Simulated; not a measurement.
The francium ion Fr+, configuration [Rn] (the NIST ground configuration).

Calculated with a radial shooting solver on a logarithmic mesh with Libxc functionals: scalar-relativistic Kohn-Sham, r2SCAN, spin-unpolarised, spherical densities, finite nucleus; meta-GGA in the generalised Kohn-Sham scheme; Fermi nuclear charge, rms radius 5.6951 fm.

Energy parts (hartree):
| part | energy |
|---|---|
| total | -24251.1698 |
| kinetic | 27898.0639 |
| electron-nucleus | -60878.8182 |
| Hartree | 9157.8557 |
| exchange-correlation | -428.2713 |

Orbitals (lengths in bohr, moments of r in powers of bohr; <r^-3> diverges for s and p1/2; r(max) is where P^2 peaks; r(90%) holds 90 % of the orbital's charge):
| orbital | occ. | eigenvalue (hartree) | r(90%) | r(max) | <r^-3> |
|---|---|---|---|---|---|
| 1s | 2 | -3727.612 | 0.0273 | 0.008953 | - |
| 2s | 2 | -683.3393 | 0.0970 | 0.05251 | - |
| 2p | 6 | -577.7773 | 0.0935 | 0.04426 | 37610 |
| 3s | 2 | -169.2027 | 0.235 | 0.1482 | - |
| 3p | 6 | -139.3336 | 0.244 | 0.1496 | 8946 |
| 3d | 10 | -111.0623 | 0.230 | 0.1222 | 1038 |
| 4s | 2 | -41.37747 | 0.501 | 0.3316 | - |
| 4p | 6 | -31.56242 | 0.541 | 0.3516 | 2274 |
| 4d | 10 | -20.85846 | 0.580 | 0.3560 | 237.7 |
| 4f | 14 | -9.26013 | 0.621 | 0.3150 | 51.00 |
| 5s | 2 | -8.47807 | 1.06 | 0.7051 | - |
| 5p | 6 | -5.58412 | 1.21 | 0.7826 | 480.5 |
| 5d | 10 | -2.35754 | 1.52 | 0.9059 | 38.26 |
| 6s | 2 | -1.26674 | 2.55 | 1.587 | - |
| 6p | 6 | -0.65472 | 3.25 | 1.934 | 61.66 |

The highest occupied level is 6p at -17.816 eV. For comparison, the ionisation energy in NIST's Atomic Spectra Database is 22 eV (semi-empirical). In exact Kohn-Sham theory the highest level is minus the ionisation energy, but local and semilocal functionals leave it too shallow, through self-interaction and a potential that decays too fast; potentials with the right tail come closer. The electron density at the nucleus is 4.457e+06 e/bohr^3 (large components only). Summed over all electrons, <r^2> = 65.22 bohr^2, which gives a Langevin (diamagnetic) susceptibility term of -51.7 x 10^-6 cm^3/mol. The density falls to 0.001 e/bohr^3 at r = 4.19 bohr.

Run on one thread of a shared host, so times are rough (AMD EPYC 7R43 64-Core Processor): 0.15 s of CPU time, 0.15 s wall, 11 iterations on 2398 mesh points.

Beside tabulated values, note that scalar-relativistic runs lack spin-orbit coupling.
